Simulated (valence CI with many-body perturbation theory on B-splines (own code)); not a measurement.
Results of a calculation; reference values are marked as such.
**No⁸⁹⁺: what each term of the Hamiltonian does**

Method: valence CI with perturbative core correlation (CI+MBPT): three valence electrons over a frozen Dirac-Fock core [Ne], a basis of 11 s, 11 p, 9 d, 7 f, 5 g, 2 h, 1 i functions for each j, with the one-electron correlation potential Σ1, the two-electron term Σ2, the three-electron term Σ3, Breit, model QED; selected CI, second order for the rest (own B-spline code, finite nucleus).

No measured spectrum was set against this ion. As an estimate, large intervals hold to a few tenths of a per cent, small ones and those within an open d or f shell to about a per cent.

Each rung adds one term. CI alone is the Dirac-Coulomb CI over the frozen core; QED comes last and gives the full result, which names the levels. Energies are above (3s^2 3p1/2) J=1/2 on the same rung, in eV.

Levels are named by their leading jj configuration (3d3/2^4 stands for four electrons in 3d with j = 3/2), which in mixed levels can hold well under half, so a name can repeat and another be missing. Letters in brackets count levels of one name in rising energy.

```csv
Level,CI alone,Σ1,Σ2,Σ3,Breit,QED,Full
(3s 3p1/2^2) J=1/2,290.5,-0.42,-0.15,+0.02,+14.99,-14.28,290.7
(3s^2 3p3/2) J=3/2,1822.3,+0.52,+0.24,-0.01,-19.84,+0.10,1803.4
(3s 3p1/2 3p3/2) J=3/2 [a],2062.7,+0.11,+0.47,+0.04,-5.80,-13.82,2043.7
(3s 3p1/2 3p3/2) J=5/2,2094.1,+0.11,+0.24,+0.02,-8.01,-13.99,2072.5
(3s 3p1/2 3p3/2) J=3/2 [b],2115.7,+0.12,+0.10,+0.01,-11.55,-10.39,2094.0
(3s 3p1/2 3p3/2) J=1/2,2138.1,+0.11,-0.31,0.00,-5.47,-14.06,2118.4
(3s^2 3d3/2) J=3/2,2191.6,+0.14,-0.66,-0.06,-15.63,-7.95,2167.4
(3s 3p1/2 3d3/2) J=3/2 [a],2381.6,-0.27,+0.26,0.00,-5.27,-18.80,2357.5
(3s 3p1/2 3d3/2) J=5/2,2415.8,-0.26,+0.01,-0.02,-8.69,-18.19,2388.6
(3p1/2^2 3p3/2) J=3/2,2413.0,-0.29,-0.20,+0.01,+2.66,-24.24,2391.0
(3s 3p1/2 3d3/2) J=1/2,2457.9,-0.26,-0.53,-0.06,-5.69,-18.19,2433.1
(3s 3p1/2 3d3/2) J=3/2 [b],2479.8,-0.27,-0.74,-0.07,-2.04,-21.40,2455.3
(3s^2 3d5/2) J=5/2,2532.4,+0.51,-0.25,-0.07,-27.96,-3.29,2501.3
(3p1/2^2 3d3/2) J=3/2,2731.5,-0.68,-0.44,-0.03,+8.66,-32.30,2706.7
(3s 3p1/2 3d5/2) J=5/2 [a],2778.1,+0.09,-0.06,-0.06,-13.38,-17.38,2747.3
(3s 3p1/2 3d5/2) J=7/2,2805.7,+0.10,-0.24,-0.05,-16.45,-17.38,2771.6
(3s 3p1/2 3d5/2) J=5/2 [b],2819.7,+0.09,-0.24,-0.11,-14.75,-17.40,2787.3
(3s 3p1/2 3d5/2) J=3/2,2822.0,+0.09,-0.41,-0.06,-12.79,-17.53,2791.3
(3p1/2^2 3d5/2) J=5/2,3123.4,-0.32,-0.70,-0.06,+0.77,-31.54,3091.5
(3s 3p3/2^2) J=5/2,3903.0,+0.63,+0.54,+0.01,-26.79,-13.82,3863.5
(3s 3p3/2^2) J=1/2,3958.8,+0.63,+0.21,-0.01,-24.55,-13.86,3921.2
(3s 3p3/2^2) J=3/2,3971.1,+0.64,-0.13,-0.01,-25.66,-13.87,3932.0
(3s 3p3/2 3d3/2) J=5/2 [a],4204.8,+0.24,+0.38,+0.02,-21.65,-21.92,4161.8
(3p1/2 3p3/2^2) J=3/2,4219.9,+0.23,+0.05,+0.02,-18.24,-23.22,4178.7
(3s 3p3/2 3d3/2) J=1/2 [a],4235.8,+0.26,+0.17,-0.02,-24.01,-18.48,4193.7
(3s 3p3/2 3d3/2) J=3/2 [a],4240.2,+0.25,-0.04,-0.02,-21.36,-21.83,4197.2
(3s 3p3/2 3d3/2) J=7/2,4251.6,+0.27,+0.13,-0.05,-29.56,-17.96,4204.4
(3p1/2 3p3/2^2) J=1/2,4248.4,+0.24,+0.02,+0.01,-16.63,-24.46,4207.5
(3s 3p3/2 3d3/2) J=5/2 [b],4257.0,+0.25,-0.14,-0.02,-22.82,-21.69,4212.6
(3s 3p3/2 3d3/2) J=3/2 [b],4298.2,+0.26,-0.49,-0.05,-25.60,-19.02,4253.3
(3s 3p3/2 3d3/2) J=5/2 [c],4314.9,+0.26,-0.65,-0.05,-24.74,-20.31,4269.4
```

The middle columns are the shifts that each term adds.

(1) How does the ionisation energy move along the ladder, and which term matters most?

## Answers

(1) CI alone 15213, + Σ1 15215, + Σ2 15215, + Σ3 15215, + Breit 15180, + QED 15177 eV. The largest step is Breit, -35 eV. NIST lists 15200 ± 300 eV (theoretical).

Run time: the run behind this took 82 s of wall time on one thread of Arm Neoverse V2. The host was shared with other jobs, which can slow a run.
